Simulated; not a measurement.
Stepwise reaction of `C[SiH](N)[SiH2]N` with water, as a gas-phase model of exchange steps in deposition or etching. ΔE in kJ/mol.

Computed with an electronic-structure code on PBE0-D4/def2-TZVP structures; ΔE is electronic, products minus reactants. CBS: MP2 limit from def2 TZ/QZ plus the TZ coupled-cluster correction, frozen cores. This one scheme is used for every species. Functionals use def2-TZVPP. B3LYP here is the variant with VWN-RPA as its local correlation; programs differ in this. One conformer a species, not always the lowest.

```
step                                             reaction  PBE-D4  B3LYP-D4  ωB97M-V  CCSD(T)/CBS
   2  `C[SiH](N)[SiH2]O` + H₂O → `C[SiH](O)[SiH2]O` + NH₃   -39.8     -45.8    -44.7        -43.0
```

Give the row of step 1, `C[SiH](N)[SiH2]N` + H₂O → `C[SiH](N)[SiH2]O` + NH₃. (An estimate is asked.)

The calculation gave: 
```tsv
step	reaction	PBE-D4	B3LYP-D4	ωB97M-V	CCSD(T)/CBS
1	`C[SiH](N)[SiH2]N` + H₂O → `C[SiH](N)[SiH2]O` + NH₃	-40.3	-41.6	-41.2	-38.2
```

By hand: ΔE of the 2 steps together at CCSD(T)/CBS.

(-38.2) + (-43.0) = -81.2 kJ/mol, or -40.6 kJ/mol a step.

In ΔE the steps differ by no more than 4.8 kJ/mol. All are downhill at CCSD(T)/CBS. PBE-D4 differs from CCSD(T)/CBS by -2.1 to 3.2 kJ/mol a step. Isolated molecules leave out the surface, adducts and barriers. Largest T1 diagnostic: 0.012.

Wall times of runs on species here (3 to 15 atoms): B97M-V/def2-TZVPP single point (3 runs), 0.55 to 6 s each on 2 to 4 threads; PBE0-D4/def2-TZVP relaxation (5 runs), 0.8 to 71 s each on 2 to 4 threads, plus one NVIDIA H100 GPU for one of the runs. They ran on various AMD EPYC, Arm Neoverse and Intel Xeon processors (where recorded). Some hosts and some GPUs were shared, so the times are rough. The program was a development build.
